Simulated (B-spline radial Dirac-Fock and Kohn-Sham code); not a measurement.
**EELS cross sections of the Pa M3 (3p3/2) edge**

System: the free protactinium atom in the configuration 1s2 2s2 2p6 3s2 3p6 3d10 4s2 4p6 4d10 4f14 5s2 5p6 5d10 5f2 6s2 6p6 6d1 7s2. Model: the first Born approximation with generalised oscillator strengths from a Dirac-Hartree-Slater potential (longitudinal and transverse terms; continuum final states only, so no white lines or fine structure). Program: an atomic code on a B-spline grid. The edge is taken at 4174.0 eV (tabulated value).

Generalised oscillator strength df/dE of the whole subshell in 10⁻³ per eV, against momentum transfer:

```
q (1/a₀)  10 eV above  20 eV above  30 eV above  80 eV above
  0.0400        0.682        0.686        0.671        0.661
  0.0695        0.682        0.686        0.671        0.661
   0.121        0.682        0.686        0.671        0.661
   0.210        0.682        0.686        0.671        0.661
   0.365        0.682        0.686        0.672        0.661
   0.634        0.682        0.687        0.673        0.662
    1.10        0.684        0.689        0.676        0.664
    1.91        0.688        0.696        0.684        0.671
    3.33        0.698        0.715        0.705        0.690
    5.78        0.710        0.749        0.745        0.727
    10.0        0.643        0.709        0.716        0.704
    17.5        0.300        0.341        0.347        0.348
    30.3       0.0312       0.0354       0.0362       0.0367
```

As q goes to zero the values tend to the optical oscillator strength. At 80 eV above the edge the largest value on this grid is at q = 5.78 per a₀; a free electron at rest would take up the loss of 4254 eV at q = 17.7 per a₀, where the Bethe ridge forms once the loss is well above the edge energy.

Values without a named source are computed, but for edge energies of neutral atoms, which are taken from tables.
